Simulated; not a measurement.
C₃H₁₂AsGa⁺, that is Ga(AsMe3)H3 with one electron fewer, relaxed as a doublet with UKS r2SCAN-D4/def2-SVP, starting from the r2SCAN-D4/def2-SVP geometry of the neutral singlet. Force threshold 0.02 eV/Å.

Start:

```xyz
17

Ga   -0.124   -2.548   -0.426
As    0.001   -0.051   -0.010
C     1.753    0.673    0.429
C    -0.548    1.101   -1.480
C    -1.087    0.628    1.453
H     1.701    1.760    0.593
H     2.447    0.456   -0.396
H     2.127    0.179    1.337
H     0.090    0.896   -2.352
H    -1.589    0.868   -1.748
H    -0.466    2.162   -1.202
H    -2.142    0.386    1.257
H    -0.784    0.131    2.385
H    -0.971    1.717    1.559
H     0.368   -3.053    0.985
H     0.888   -2.641   -1.632
H    -1.664   -2.664   -0.749
```

```
         step   energy (eV)  largest force component (eV/Å)  SCF passes
            1  -116498.0860                           2.518          36
            2  -116498.5657                           0.387          28
            3  -116498.7163                           0.270          22
            4  -116498.7813                           0.234          21
            5  -116498.8156                           0.113          21
            6  -116498.8435                           0.102          21
            7  -116498.8623                           0.209          24
            8  -116498.8884                           0.353          25
            9  -116498.9140                           0.387          24
           10  -116498.9440                           0.331          20
           11  -116498.9592                           0.331          21
12 (rejected)  -116498.9504                           0.385          19
           13  -116498.9818                           0.081          20
           14  -116498.9887                           0.039          20
           15  -116498.9950                           0.054          20
           16  -116498.9968                           0.137          20
           17  -116498.9988                           0.039          22
           18  -116498.9994                           0.015          21
           19  -116498.9996                           0.041          21
           20  -116498.9998                           0.013          15
```

Force components are those of the run's own axes.

End:

```xyz
17

Ga   -0.309   -2.625   -0.276
As    0.015    0.050   -0.002
C     1.826    0.565    0.398
C    -0.566    1.030   -1.553
C    -1.086    0.640    1.495
H     1.839    1.642    0.628
H     2.467    0.361   -0.471
H     2.188   -0.003    1.267
H     0.107    0.818   -2.395
H    -1.591    0.731   -1.814
H    -0.544    2.105   -1.316
H    -2.141    0.410    1.291
H    -0.758    0.136    2.415
H    -0.945    1.730    1.588
H     0.491   -3.236    0.889
H     0.678   -1.584   -1.169
H    -1.673   -2.767   -0.975
```

By distances, no bond broke or formed. The bond that changes most is Ga1–As2, from 2.53 to 2.71 Å (atoms count from 1). A close non-bonded pair moves further: As2–H16, from 3.18 to 2.11 Å.

The force fell under the threshold at step 18, but the optimiser went on. No frequencies were taken in this run, so the end may be a saddle point.

Run time 2.3 min (2 threads of AMD EPYC 7R13 on a shared host).
